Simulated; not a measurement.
Born–Oppenheimer molecular dynamics of C2H10BN (14 atoms, charge 0, multiplicity 1). It starts at the highest image of a converged band. Of that band: The profile has 2 maxima (images 2, 4) with wells between them (image 3): this band takes more than one step, which may be the mechanism or a detour left from its start path. Neighbouring images differ by up to 2.2 eV, so the band resolves the path poorly. A vibrational analysis at the climbing image gives one clearly imaginary mode, 1354i cm⁻¹: a first-order saddle point.

Method: RKS r2SCAN-D4/6-31G.

| Quantity | Value |
| --- | --- |
| ensemble | NVE (velocity Verlet) |
| time step | 0.5 fs |
| steps asked | 200 |
| starting velocities drawn for | 100 K |
| seed | 12128 |

Frames 1 fs apart, positions in Å, forces in eV/Å.

Velocities at 40.0 fs (Å/ps):

```
B -13.64 11.82 -14.06
C 12.37 -30.71 26.35
H -33.44 7.69 -30.94
H -11.67 -0.25 -0.28
H 36.30 -10.82 39.16
N -6.82 14.44 -12.50
C 5.54 6.45 -3.06
H 12.26 -31.57 25.48
H -3.05 -20.19 7.73
H 7.59 3.75 10.69
H -5.54 5.84 -1.67
H 11.90 -0.99 1.64
H 13.17 6.95 -7.38
H 0.17 1.25 2.55
```

```xyz
14
Properties=species:S:1:pos:R:3:forces:R:3 time_fs=40.0 energy_less_start_eV=-2.030 T=1409
B -1.075 -0.013 -0.386 -0.03 0.44 0.04
C 0.303 -1.914 1.687 1.15 0.65 -0.52
H -0.627 -0.791 -1.185 -0.47 -0.17 -0.04
H -2.040 -0.196 0.318 0.30 0.00 -0.13
H 0.680 -0.875 1.586 -0.11 -0.44 0.18
N -0.349 1.192 -0.336 0.41 -0.99 -0.14
C 0.786 1.414 -1.233 0.44 0.68 -0.74
H 0.221 -2.174 2.730 -0.01 -0.18 0.47
H 1.011 -2.577 1.162 -0.25 0.08 0.24
H -0.653 -1.947 1.207 -0.69 -0.23 -0.25
H -0.366 1.828 0.439 -0.56 0.43 0.20
H 1.402 2.241 -0.870 0.16 -0.05 0.19
H 0.471 1.729 -2.246 -0.20 -0.17 0.26
H 1.423 0.531 -1.371 -0.14 -0.04 0.25
14
Properties=species:S:1:pos:R:3:forces:R:3 time_fs=41.0 energy_less_start_eV=-2.036 T=1413
B -1.089 -0.001 -0.400 -0.01 0.44 0.02
C 0.316 -1.944 1.714 0.78 1.46 -0.68
H -0.663 -0.784 -1.216 -0.45 -0.04 0.08
H -2.050 -0.196 0.317 0.41 0.08 -0.22
H 0.715 -0.888 1.626 -0.33 -1.00 0.20
N -0.356 1.206 -0.349 0.33 -1.08 0.03
C 0.792 1.420 -1.236 0.35 0.63 -0.72
H 0.233 -2.207 2.758 -0.04 -0.22 0.35
H 1.007 -2.597 1.171 -0.06 -0.12 0.17
H -0.648 -1.945 1.217 -0.27 -0.21 0.05
H -0.374 1.836 0.438 -0.51 0.29 0.01
H 1.415 2.240 -0.867 0.12 -0.03 0.19
H 0.483 1.735 -2.252 -0.17 -0.15 0.28
H 1.422 0.532 -1.367 -0.15 -0.04 0.24
14
Properties=species:S:1:pos:R:3:forces:R:3 time_fs=42.0 energy_less_start_eV=-2.036 T=1413
B -1.103 0.012 -0.414 0.05 0.44 -0.05
C 0.330 -1.973 1.739 0.23 1.93 -0.64
H -0.703 -0.777 -1.246 -0.41 0.09 0.18
H -2.057 -0.195 0.314 0.44 0.14 -0.24
H 0.748 -0.911 1.668 -0.45 -1.25 0.18
N -0.362 1.219 -0.361 0.25 -1.07 0.28
C 0.798 1.428 -1.240 0.27 0.57 -0.57
H 0.245 -2.241 2.788 -0.07 -0.22 0.08
H 1.002 -2.618 1.182 0.14 -0.32 0.08
H -0.646 -1.944 1.227 0.20 -0.22 0.38
H -0.387 1.846 0.438 -0.43 0.09 -0.26
H 1.428 2.239 -0.863 0.06 -0.03 0.16
H 0.494 1.740 -2.255 -0.14 -0.11 0.22
H 1.421 0.533 -1.361 -0.15 -0.05 0.21
14
Properties=species:S:1:pos:R:3:forces:R:3 time_fs=43.0 energy_less_start_eV=-2.041 T=1416
B -1.116 0.024 -0.428 0.14 0.45 -0.14
C 0.343 -2.001 1.764 -0.25 2.01 -0.49
H -0.747 -0.770 -1.275 -0.34 0.19 0.25
H -2.058 -0.193 0.308 0.40 0.19 -0.21
H 0.776 -0.946 1.712 -0.45 -1.17 0.12
N -0.369 1.232 -0.373 0.17 -1.05 0.48
C 0.804 1.435 -1.245 0.19 0.48 -0.32
H 0.256 -2.278 2.820 -0.08 -0.20 -0.25
H 0.999 -2.642 1.193 0.27 -0.45 0.02
H -0.642 -1.946 1.241 0.56 -0.24 0.63
H -0.404 1.858 0.434 -0.34 -0.07 -0.49
H 1.443 2.237 -0.857 -0.01 -0.04 0.11
H 0.503 1.744 -2.257 -0.12 -0.04 0.10
H 1.417 0.533 -1.353 -0.14 -0.05 0.17
14
Properties=species:S:1:pos:R:3:forces:R:3 time_fs=44.0 energy_less_start_eV=-2.061 T=1429
B -1.130 0.038 -0.442 0.26 0.48 -0.24
C 0.357 -2.027 1.789 -0.56 1.66 -0.31
H -0.794 -0.760 -1.301 -0.25 0.25 0.27
H -2.057 -0.190 0.301 0.28 0.23 -0.11
H 0.800 -0.992 1.756 -0.31 -0.80 0.06
N -0.375 1.244 -0.386 0.11 -1.08 0.56
C 0.810 1.443 -1.249 0.09 0.37 -0.02
H 0.267 -2.317 2.849 -0.09 -0.17 -0.51
H 0.998 -2.671 1.204 0.28 -0.47 0.05
H -0.633 -1.949 1.261 0.72 -0.27 0.75
H -0.424 1.869 0.426 -0.25 -0.14 -0.60
H 1.457 2.235 -0.850 -0.08 -0.04 0.06
H 0.511 1.747 -2.257 -0.09 0.03 -0.06
H 1.412 0.533 -1.343 -0.12 -0.05 0.12
14
Properties=species:S:1:pos:R:3:forces:R:3 time_fs=45.0 energy_less_start_eV=-2.087 T=1446
B -1.143 0.051 -0.457 0.38 0.53 -0.35
C 0.370 -2.052 1.813 -0.65 0.92 -0.20
H -0.844 -0.749 -1.325 -0.13 0.27 0.25
H -2.052 -0.183 0.293 0.12 0.24 0.02
H 0.821 -1.046 1.802 -0.04 -0.16 0.00
N -0.381 1.255 -0.397 0.08 -1.19 0.47
C 0.817 1.452 -1.254 -0.03 0.23 0.27
H 0.276 -2.357 2.874 -0.10 -0.16 -0.66
H 1.000 -2.704 1.216 0.17 -0.36 0.15
H -0.617 -1.956 1.288 0.64 -0.27 0.73
H -0.447 1.878 0.413 -0.16 -0.10 -0.55
H 1.470 2.232 -0.843 -0.14 -0.03 0.01
H 0.518 1.750 -2.258 -0.06 0.10 -0.20
H 1.406 0.532 -1.332 -0.10 -0.03 0.05
14
Properties=species:S:1:pos:R:3:forces:R:3 time_fs=46.0 energy_less_start_eV=-2.101 T=1454
B -1.156 0.065 -0.471 0.48 0.59 -0.42
C 0.382 -2.076 1.838 -0.55 -0.03 -0.17
H -0.895 -0.735 -1.346 0.00 0.25 0.19
H -2.046 -0.175 0.285 -0.06 0.25 0.17
H 0.842 -1.101 1.847 0.32 0.59 -0.04
N -0.387 1.265 -0.408 0.09 -1.34 0.25
C 0.823 1.460 -1.258 -0.19 0.08 0.49
H 0.285 -2.398 2.892 -0.11 -0.17 -0.64
H 1.004 -2.740 1.230 0.02 -0.18 0.29
H -0.595 -1.964 1.321 0.34 -0.23 0.55
H -0.471 1.887 0.394 -0.08 0.05 -0.36
H 1.483 2.229 -0.835 -0.18 0.00 -0.03
H 0.525 1.755 -2.261 0.00 0.15 -0.27
H 1.399 0.531 -1.321 -0.08 0.00 -0.02
14
Properties=species:S:1:pos:R:3:forces:R:3 time_fs=47.0 energy_less_start_eV=-2.095 T=1451
B -1.168 0.080 -0.486 0.53 0.64 -0.44
C 0.394 -2.100 1.862 -0.24 -0.85 -0.16
H -0.945 -0.718 -1.366 0.12 0.19 0.10
H -2.041 -0.164 0.278 -0.20 0.26 0.29
H 0.865 -1.150 1.892 0.62 1.17 -0.06
N -0.393 1.274 -0.419 0.13 -1.49 -0.03
C 0.830 1.469 -1.262 -0.39 -0.07 0.60
H 0.292 -2.442 2.904 -0.12 -0.21 -0.46
H 1.007 -2.778 1.246 -0.12 0.03 0.41
H -0.570 -1.976 1.360 -0.12 -0.14 0.27
H -0.497 1.896 0.372 -0.03 0.24 -0.11
H 1.494 2.227 -0.828 -0.19 0.05 -0.06
H 0.532 1.761 -2.266 0.07 0.16 -0.25
H 1.391 0.530 -1.310 -0.06 0.03 -0.09
14
Properties=species:S:1:pos:R:3:forces:R:3 time_fs=48.0 energy_less_start_eV=-2.084 T=1444
B -1.180 0.095 -0.502 0.49 0.65 -0.38
C 0.406 -2.125 1.886 0.27 -1.18 -0.15
H -0.995 -0.700 -1.384 0.24 0.12 -0.01
H -2.038 -0.151 0.274 -0.29 0.27 0.35
H 0.895 -1.188 1.936 0.69 1.26 -0.06
N -0.399 1.283 -0.431 0.21 -1.54 -0.27
C 0.836 1.477 -1.266 -0.62 -0.20 0.59
H 0.299 -2.487 2.912 -0.13 -0.25 -0.17
H 1.010 -2.816 1.266 -0.20 0.19 0.44
H -0.546 -1.988 1.402 -0.62 -0.02 -0.07
H -0.522 1.907 0.349 0.02 0.39 0.09
H 1.502 2.224 -0.821 -0.19 0.10 -0.07
H 0.539 1.768 -2.274 0.16 0.14 -0.14
H 1.383 0.529 -1.300 -0.03 0.07 -0.15
14
Properties=species:S:1:pos:R:3:forces:R:3 time_fs=49.0 energy_less_start_eV=-2.084 T=1444
B -1.192 0.111 -0.518 0.35 0.60 -0.25
C 0.418 -2.150 1.910 0.83 -0.91 -0.11
H -1.042 -0.680 -1.403 0.33 0.04 -0.10
H -2.038 -0.135 0.274 -0.29 0.29 0.33
H 0.931 -1.215 1.980 0.47 0.82 -0.08
N -0.405 1.290 -0.442 0.30 -1.41 -0.36
C 0.841 1.486 -1.269 -0.85 -0.32 0.50
H 0.304 -2.535 2.918 -0.13 -0.27 0.14
H 1.010 -2.852 1.290 -0.20 0.26 0.36
H -0.527 -2.000 1.443 -0.96 0.11 -0.32
H -0.547 1.922 0.327 0.08 0.41 0.16
H 1.509 2.223 -0.815 -0.18 0.16 -0.06
H 0.548 1.777 -2.283 0.24 0.11 0.01
H 1.375 0.529 -1.291 0.01 0.10 -0.21
14
Properties=species:S:1:pos:R:3:forces:R:3 time_fs=50.0 energy_less_start_eV=-2.086 T=1445
B -1.203 0.127 -0.534 0.13 0.48 -0.07
C 0.431 -2.177 1.933 1.11 -0.29 -0.04
H -1.087 -0.660 -1.423 0.40 -0.01 -0.16
H -2.040 -0.117 0.276 -0.22 0.33 0.23
H 0.971 -1.234 2.023 0.06 0.11 -0.13
N -0.410 1.296 -0.454 0.39 -1.08 -0.28
C 0.846 1.494 -1.272 -1.04 -0.40 0.39
H 0.308 -2.586 2.926 -0.12 -0.24 0.39
H 1.009 -2.885 1.318 -0.11 0.24 0.18
H -0.518 -2.012 1.481 -0.94 0.19 -0.41
H -0.572 1.941 0.306 0.16 0.28 0.06
H 1.515 2.223 -0.810 -0.16 0.20 -0.04
H 0.559 1.787 -2.292 0.30 0.07 0.15
H 1.366 0.530 -1.284 0.05 0.13 -0.25
14
Properties=species:S:1:pos:R:3:forces:R:3 time_fs=51.0 energy_less_start_eV=-2.076 T=1438
B -1.214 0.144 -0.550 -0.13 0.30 0.11
C 0.444 -2.203 1.957 0.95 0.36 0.09
H -1.127 -0.641 -1.444 0.44 -0.03 -0.16
H -2.044 -0.095 0.281 -0.12 0.36 0.07
H 1.012 -1.252 2.065 -0.35 -0.54 -0.18
N -0.415 1.302 -0.465 0.47 -0.63 -0.12
C 0.850 1.502 -1.274 -1.17 -0.44 0.31
H 0.310 -2.638 2.937 -0.09 -0.14 0.47
H 1.007 -2.917 1.347 0.03 0.14 -0.08
H -0.517 -2.022 1.515 -0.54 0.20 -0.31
H -0.595 1.962 0.285 0.25 0.05 -0.13
H 1.518 2.225 -0.804 -0.16 0.21 -0.03
H 0.573 1.797 -2.300 0.32 0.05 0.24
H 1.358 0.532 -1.280 0.10 0.13 -0.28
```

Of the whole run (100 fs, mean temperature of the second half 1406 K): The conserved energy stayed within 0.046 meV per atom of its start (net change 0.024 meV per atom), so the integration is sound. The system heated up, since it started high on the potential surface and ran downhill. A run of 0.1 ps of so small a system gives no equilibrium averages. The orbitals stay closed-shell, which can raise the energy where a bond breaks towards radicals; this wasn't checked here. Limits of this set-up: no polarisation functions.

Time of the run: 13 min on 1 thread of Arm Neoverse V1, on a shared host, peak memory 0.13 GiB.
